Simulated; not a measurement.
**Nudged elastic band run: CH6BO2**

Input:

```yaml
crystal:
  periodic: [false, false, false]
  atoms:
    - { symbol: B, position_ang: [-0.092547, 0.159092, -0.246637] }
    - { symbol: H, position_ang: [-0.518644, 1.275488, -0.063169] }
    - { symbol: O, position_ang: [1.243536, -0.040854, -0.10828] }
    - { symbol: H, position_ang: [1.47895, -0.964178, -0.277023] }
    - { symbol: O, position_ang: [-0.888108, -0.89223, -0.597092] }
    - { symbol: H, position_ang: [-1.818226, -0.648795, -0.67031] }
    - { symbol: C, position_ang: [0.09534, -0.173151, 3.283641] }
    - { symbol: H, position_ang: [-0.114063, -1.142271, 3.739225] }
    - { symbol: H, position_ang: [0.790849, -0.093863, 2.446297] }
    - { symbol: H, position_ang: [-0.386887, 0.722063, 3.678448] }
magnetization:
  spin_polarized: true
  initial_magnetization: 1
basis:
  gaussian: { orbitals: def2-SVP }
hamiltonian:
  xc: r2scan
neb:
  order_check: false
  images: 5
  f_tol: 0.05
  max_iterations: 60
  final_atoms:
    - { symbol: B, position_ang: [-0.16500544, -0.77136733, -0.64559541] }
    - { symbol: H, position_ang: [0.6819701, 0.17830643, 1.9566734] }
    - { symbol: O, position_ang: [0.90962846, 0.04996173, -0.70673263] }
    - { symbol: H, position_ang: [1.74279843, -0.4213935, -0.59638122] }
    - { symbol: O, position_ang: [-1.41213989, -0.26295989, -0.76383522] }
    - { symbol: H, position_ang: [-2.0969157, -0.93834242, -0.70876755] }
    - { symbol: C, position_ang: [0.16384633, 0.10847035, 2.92175777] }
    - { symbol: H, position_ang: [-0.23071702, -0.90790033, 3.0557418] }
    - { symbol: H, position_ang: [0.86284963, 0.3393204, 3.73697608] }
    - { symbol: H, position_ang: [-0.66611493, 0.82720557, 2.93526298] }
  initial_path:
    images:
      - { positions_ang: [[-0.092547, 0.159092, -0.246637], [-0.518644, 1.275488, -0.063169], [1.243536, -0.040854, -0.10828], [1.47895, -0.964178, -0.277023], [-0.888108, -0.89223, -0.597092], [-1.818226, -0.648795, -0.67031], [0.09534, -0.173151, 3.283641], [-0.114063, -1.142271, 3.739225], [0.790849, -0.093863, 2.446297], [-0.386887, 0.722063, 3.678448]] }
      - { positions_ang: [[-0.06775897, 0.09901481, -0.16555396], [-0.35096641, 0.85283134, 0.43666221], [1.22794196, -0.00254517, -0.30971802], [1.51272759, -0.9261464, -0.46795356], [-1.00395129, -0.64295741, -0.63269474], [-1.7678593, -0.77552944, -0.60586669], [0.05919564, -0.10357447, 3.13777505], [-0.24158963, -1.05631912, 3.57141448], [0.87156366, -0.03348673, 2.70210457], [-0.44910325, 0.79001359, 3.51893067]] }
      - { positions_ang: [[-0.04297095, 0.03893761, -0.08447092], [-0.18328881, 0.43017468, 0.93649342], [1.21234793, 0.03576367, -0.51115604], [1.54650519, -0.8881148, -0.65888412], [-1.11979458, -0.39368482, -0.66829747], [-1.71749261, -0.90226388, -0.54142338], [0.02305128, -0.03399794, 2.99190909], [-0.36911627, -0.97036724, 3.40360395], [0.95227831, 0.02688954, 2.95791213], [-0.51131949, 0.85796418, 3.35941333]] }
      - { positions_ang: [[-0.01818292, -0.02113958, -0.00338788], [-0.01561122, 0.00751802, 1.43632463], [1.19675389, 0.0740725, -0.71259406], [1.58028278, -0.8500832, -0.84981468], [-1.23563787, -0.14441223, -0.70390021], [-1.66712591, -1.02899832, -0.47698006], [-0.01309309, 0.03557859, 2.84604314], [-0.4966429, -0.88441537, 3.23579343], [1.03299297, 0.08726581, 3.2137197], [-0.57353574, 0.92591477, 3.199896]] }
      - { positions_ang: [[-0.06712376, -0.2712155, -0.21745706], [0.21691589, 0.06444749, 1.60977422], [1.10104542, 0.06603558, -0.71064025], [1.63445466, -0.70718663, -0.76533686], [-1.29447187, -0.18392812, -0.72387855], [-1.81038918, -0.99877969, -0.55424256], [0.04588672, 0.05987584, 2.87128135], [-0.40800094, -0.89224369, 3.17577622], [0.97627852, 0.17128401, 3.38813849], [-0.60439547, 0.8930117, 3.11168499]] }
      - { positions_ang: [[-0.1160646, -0.52129141, -0.43152624], [0.449443, 0.12137696, 1.78322381], [1.00533694, 0.05799865, -0.70868644], [1.68862655, -0.56429007, -0.68085904], [-1.35330588, -0.22344401, -0.74385688], [-1.95365244, -0.96856106, -0.63150506], [0.10486653, 0.0841731, 2.89651956], [-0.31935898, -0.90007201, 3.11575901], [0.91956408, 0.25530221, 3.56255729], [-0.6352552, 0.86010864, 3.02347399]] }
      - { positions_ang: [[-0.16500544, -0.77136733, -0.64559541], [0.6819701, 0.17830643, 1.9566734], [0.90962846, 0.04996173, -0.70673263], [1.74279843, -0.4213935, -0.59638122], [-1.41213989, -0.26295989, -0.76383522], [-2.0969157, -0.93834242, -0.70876755], [0.16384633, 0.10847035, 2.92175777], [-0.23071702, -0.90790033, 3.0557418], [0.86284963, 0.3393204, 3.73697608], [-0.66611493, 0.82720557, 2.93526298]] }
```

Launched with:

```bash
$ dft run input.yaml --threads 4 --pin off --max-ram 5120MiB --backend cpu --events-out ev --progress --plain --runs-dir out
```

Output, in part (warnings, iteration lines):

```
NEB end point (image 0): max|allowed force component| = 2.649e-2 eV/Å (the criterion of neb.relax_end_points is 1.000e-2)
NEB end point (image 6): max|allowed force component| = 2.287e-2 eV/Å (the criterion of neb.relax_end_points is 1.000e-2)
NEB iter   1: max|band force component| = 1.880e1 eV/Å  barrier→ = 3.6147 eV  barrier← = 3.6428 eV  Δτ_max = 0.2000 Å  (216 SCF iters)
NEB iter   2: max|band force component| = 2.162e0 eV/Å  barrier→ = 1.4143 eV  barrier← = 1.4425 eV  Δτ_max = 0.1998 Å  (185 SCF iters)
NEB iter   3: max|band force component| = 1.623e0 eV/Å  barrier→ = 0.9815 eV  barrier← = 1.0096 eV  Δτ_max = 0.1952 Å  (187 SCF iters)
NEB iter   4: max|band force component| = 1.585e0 eV/Å  barrier→ = 0.7286 eV  barrier← = 0.7567 eV  Δτ_max = 0.1971 Å  (184 SCF iters)
NEB iter   5: max|band force component| = 1.284e0 eV/Å  barrier→ = 0.6318 eV  barrier← = 0.6600 eV  Δτ_max = 0.1911 Å  (189 SCF iters)
NEB iter   6: max|band force component| = 9.502e-1 eV/Å  barrier→ = 0.6343 eV  barrier← = 0.6625 eV  Δτ_max = 0.2000 Å  (177 SCF iters)
NEB iter   7: max|band force component| = 5.453e-1 eV/Å  barrier→ = 0.6313 eV  barrier← = 0.6595 eV  Δτ_max = 0.2000 Å  (163 SCF iters)
NEB iter   8: max|band force component| = 1.167e0 eV/Å  barrier→ = 0.5761 eV  barrier← = 0.6043 eV  Δτ_max = 0.1032 Å  (178 SCF iters)
NEB iter   9: max|band force component| = 6.471e-1 eV/Å  barrier→ = 0.5060 eV  barrier← = 0.5342 eV  Δτ_max = 0.1975 Å  (172 SCF iters)
NEB iter  10: max|band force component| = 1.557e0 eV/Å  barrier→ = 0.4108 eV  barrier← = 0.4389 eV  Δτ_max = 0.1008 Å  (175 SCF iters)
NEB iter  11: max|band force component| = 2.386e0 eV/Å  barrier→ = 0.3593 eV  barrier← = 0.3874 eV  Δτ_max = 0.0470 Å  (163 SCF iters)
NEB iter  12: max|band force component| = 6.528e-1 eV/Å  barrier→ = 0.3351 eV  barrier← = 0.3632 eV  Δτ_max = 0.0820 Å  (167 SCF iters)
NEB iter  13: max|band force component| = 5.545e-1 eV/Å  barrier→ = 0.3195 eV  barrier← = 0.3476 eV  CI = image 4  Δτ_max = 0.0990 Å  (164 SCF iters)
NEB iter  14: max|band force component| = 6.289e-1 eV/Å  barrier→ = 0.4202 eV  barrier← = 0.4483 eV  CI = image 4  Δτ_max = 0.0988 Å  (163 SCF iters)
NEB iter  15: max|band force component| = 6.371e-1 eV/Å  barrier→ = 0.4338 eV  barrier← = 0.4620 eV  CI = image 4  Δτ_max = 0.0975 Å  (166 SCF iters)
NEB iter  16: max|band force component| = 1.824e0 eV/Å  barrier→ = 0.4202 eV  barrier← = 0.4483 eV  CI = image 4  Δτ_max = 0.0493 Å  (167 SCF iters)
NEB iter  17: max|band force component| = 5.321e-1 eV/Å  barrier→ = 0.4015 eV  barrier← = 0.4297 eV  CI = image 4  Δτ_max = 0.0993 Å  (165 SCF iters)
NEB iter  18: max|band force component| = 7.079e-1 eV/Å  barrier→ = 0.3885 eV  barrier← = 0.4166 eV  CI = image 4  Δτ_max = 0.0501 Å  (166 SCF iters)
NEB iter  19: max|band force component| = 5.331e-1 eV/Å  barrier→ = 0.3757 eV  barrier← = 0.4039 eV  CI = image 4  Δτ_max = 0.0981 Å  (168 SCF iters)
NEB iter  20: max|band force component| = 2.316e0 eV/Å  barrier→ = 0.3437 eV  barrier← = 0.3719 eV  CI = image 4  Δτ_max = 0.0502 Å  (164 SCF iters)
NEB iter  21: max|band force component| = 6.470e-1 eV/Å  barrier→ = 0.3411 eV  barrier← = 0.3692 eV  CI = image 4  Δτ_max = 0.0993 Å  (169 SCF iters)
NEB iter  22: max|band force component| = 4.423e-1 eV/Å  barrier→ = 0.3327 eV  barrier← = 0.3609 eV  CI = image 4  Δτ_max = 0.0986 Å  (167 SCF iters)
NEB iter  23: max|band force component| = 7.600e-1 eV/Å  barrier→ = 0.3280 eV  barrier← = 0.3561 eV  CI = image 4  Δτ_max = 0.0509 Å  (165 SCF iters)
NEB iter  24: max|band force component| = 3.344e-1 eV/Å  barrier→ = 0.3279 eV  barrier← = 0.3560 eV  CI = image 4  Δτ_max = 0.0993 Å  (168 SCF iters)
NEB iter  25: max|band force component| = 1.375e0 eV/Å  barrier→ = 0.3422 eV  barrier← = 0.3704 eV  CI = image 3  Δτ_max = 0.0509 Å  (168 SCF iters)
NEB iter  26: max|band force component| = 1.054e0 eV/Å  barrier→ = 0.3549 eV  barrier← = 0.3830 eV  CI = image 3  Δτ_max = 0.0992 Å  (167 SCF iters)
NEB iter  27: max|band force component| = 9.026e-1 eV/Å  barrier→ = 0.3599 eV  barrier← = 0.3880 eV  CI = image 3  Δτ_max = 0.2000 Å  (169 SCF iters)
NEB iter  28: max|band force component| = 7.530e-1 eV/Å  barrier→ = 0.4266 eV  barrier← = 0.4548 eV  CI = image 3  Δτ_max = 0.2000 Å  (175 SCF iters)
NEB iter  29: max|band force component| = 9.298e-1 eV/Å  barrier→ = 0.5694 eV  barrier← = 0.5975 eV  CI = image 3  Δτ_max = 0.2000 Å  (172 SCF iters)
NEB iter  30: max|band force component| = 1.602e0 eV/Å  barrier→ = 0.8539 eV  barrier← = 0.8820 eV  CI = image 3  Δτ_max = 0.1013 Å  (178 SCF iters)
NEB iter  31: max|band force component| = 7.477e-1 eV/Å  barrier→ = 0.7393 eV  barrier← = 0.7674 eV  CI = image 3  Δτ_max = 0.1925 Å  (176 SCF iters)
NEB iter  32: max|band force component| = 9.944e-1 eV/Å  barrier→ = 0.5405 eV  barrier← = 0.5687 eV  CI = image 3  Δτ_max = 0.0985 Å  (170 SCF iters)
NEB iter  33: max|band force component| = 1.287e0 eV/Å  barrier→ = 0.4488 eV  barrier← = 0.4770 eV  CI = image 3  Δτ_max = 0.0983 Å  (169 SCF iters)
NEB iter  34: max|band force component| = 1.398e0 eV/Å  barrier→ = 0.3502 eV  barrier← = 0.3783 eV  CI = image 3  Δτ_max = 0.1849 Å  (168 SCF iters)
NEB iter  35: max|band force component| = 2.606e0 eV/Å  barrier→ = 0.5173 eV  barrier← = 0.5455 eV  CI = image 1  Δτ_max = 0.0976 Å  (173 SCF iters)
NEB iter  36: max|band force component| = 1.994e0 eV/Å  barrier→ = 0.3045 eV  barrier← = 0.3327 eV  CI = image 1  Δτ_max = 0.0989 Å  (174 SCF iters)
NEB iter  37: max|band force component| = 1.816e0 eV/Å  barrier→ = 0.3347 eV  barrier← = 0.3628 eV  CI = image 3  Δτ_max = 0.1981 Å  (164 SCF iters)
NEB iter  38: max|band force component| = 1.007e0 eV/Å  barrier→ = 0.3069 eV  barrier← = 0.3350 eV  CI = image 3  Δτ_max = 0.1918 Å  (178 SCF iters)
NEB iter  39: max|band force component| = 2.248e0 eV/Å  barrier→ = 0.3837 eV  barrier← = 0.4119 eV  CI = image 1  Δτ_max = 0.0982 Å  (179 SCF iters)
NEB iter  40: max|band force component| = 1.506e0 eV/Å  barrier→ = 0.4472 eV  barrier← = 0.4754 eV  CI = image 3  Δτ_max = 0.1879 Å  (168 SCF iters)
NEB iter  41: max|band force component| = 2.667e0 eV/Å  barrier→ = 0.6284 eV  barrier← = 0.6566 eV  CI = image 3  Δτ_max = 0.0979 Å  (177 SCF iters)
NEB iter  42: max|band force component| = 1.557e0 eV/Å  barrier→ = 0.5216 eV  barrier← = 0.5498 eV  CI = image 3  Δτ_max = 0.1972 Å  (172 SCF iters)
NEB iter  43: max|band force component| = 2.106e0 eV/Å  barrier→ = 0.6513 eV  barrier← = 0.6794 eV  CI = image 3  Δτ_max = 0.1016 Å  (176 SCF iters)
NEB iter  44: max|band force component| = 1.543e0 eV/Å  barrier→ = 0.7007 eV  barrier← = 0.7289 eV  CI = image 3  Δτ_max = 0.1972 Å  (164 SCF iters)
NEB iter  45: max|band force component| = 1.672e0 eV/Å  barrier→ = 0.7471 eV  barrier← = 0.7752 eV  CI = image 3  Δτ_max = 0.2000 Å  (164 SCF iters)
NEB iter  46: max|band force component| = 5.968e0 eV/Å  barrier→ = 1.2994 eV  barrier← = 1.3276 eV  CI = image 1  Δτ_max = 0.1025 Å  (175 SCF iters)
NEB iter  47: max|band force component| = 2.928e0 eV/Å  barrier→ = 0.7893 eV  barrier← = 0.8175 eV  CI = image 3  Δτ_max = 0.2000 Å  (172 SCF iters)
NEB iter  48: max|band force component| = 1.349e0 eV/Å  barrier→ = 0.6610 eV  barrier← = 0.6892 eV  CI = image 3  Δτ_max = 0.2000 Å  (175 SCF iters)
NEB iter  49: max|band force component| = 1.153e0 eV/Å  barrier→ = 0.4899 eV  barrier← = 0.5181 eV  CI = image 3  Δτ_max = 0.1978 Å  (175 SCF iters)
NEB iter  50: max|band force component| = 8.380e-1 eV/Å  barrier→ = 0.3906 eV  barrier← = 0.4188 eV  CI = image 3  Δτ_max = 0.2000 Å  (174 SCF iters)
NEB iter  51: max|band force component| = 8.689e0 eV/Å  barrier→ = 2.3842 eV  barrier← = 2.4123 eV  CI = image 1  Δτ_max = 0.1009 Å  (171 SCF iters)
NEB iter  52: max|band force component| = 4.230e0 eV/Å  barrier→ = 0.5716 eV  barrier← = 0.5997 eV  CI = image 1  Δτ_max = 0.1011 Å  (171 SCF iters)
NEB iter  53: max|band force component| = 1.645e0 eV/Å  barrier→ = 0.4647 eV  barrier← = 0.4929 eV  CI = image 3  Δτ_max = 0.1995 Å  (171 SCF iters)
NEB iter  54: max|band force component| = 1.283e0 eV/Å  barrier→ = 0.5219 eV  barrier← = 0.5501 eV  CI = image 3  Δτ_max = 0.2000 Å  (170 SCF iters)
NEB iter  55: max|band force component| = 1.057e0 eV/Å  barrier→ = 0.6608 eV  barrier← = 0.6890 eV  CI = image 3  Δτ_max = 0.2000 Å  (187 SCF iters)
NEB iter  56: max|band force component| = 1.615e0 eV/Å  barrier→ = 0.7264 eV  barrier← = 0.7545 eV  CI = image 3  Δτ_max = 0.1032 Å  (175 SCF iters)
NEB iter  57: max|band force component| = 1.015e0 eV/Å  barrier→ = 0.6524 eV  barrier← = 0.6805 eV  CI = image 3  Δτ_max = 0.1016 Å  (166 SCF iters)
NEB iter  58: max|band force component| = 3.434e-1 eV/Å  barrier→ = 0.6178 eV  barrier← = 0.6460 eV  CI = image 3  Δτ_max = 0.1908 Å  (165 SCF iters)
NEB iter  59: max|band force component| = 1.515e0 eV/Å  barrier→ = 0.6048 eV  barrier← = 0.6329 eV  CI = image 3  Δτ_max = 0.1023 Å  (169 SCF iters)
NEB iter  60: max|band force component| = 8.470e-1 eV/Å  barrier→ = 0.6026 eV  barrier← = 0.6307 eV  CI = image 3  Δτ_max = 0.0852 Å  (167 SCF iters)
Error: NEB band did not converge after 60 iterations: max|band force component| = 8.47e-1 eV/Å (threshold 5.0e-2); raise `neb.max_iterations` in a new run, which can start from the last band evaluated (`neb.initial_path`, with `crystal.atoms` and `neb.final_atoms` set to its first and last images), …
```

The run ended unconverged. The band didn't meet its force threshold, so its energies are provisional: the largest band force was still 0.85 eV/Å, and over the last iterations the top moved between 0.60 and 0.62 eV. Neighbouring images lie up to 2.2 Å apart, so the band is torn or far too coarse.

Final band (atoms are numbered from 1 in the order of the input):

```tsv
image	path coordinate (Å)	energy (kJ/mol)	B1–H2 (Å)	H2–C7 (Å)
0	0.00	0.0	1.21	3.70
1	2.23	5.9	1.21	3.27
2	4.45	14.5	1.18	3.19
3	6.68	58.1	1.42	1.42
4	8.13	1.0	2.56	1.10
5	9.57	-3.2	3.25	1.10
6	11.02	-2.7	2.90	1.10
```

The run took 8.7 min on 4 threads of Arm Neoverse V1, on a shared host, peak memory 0.19 GiB.
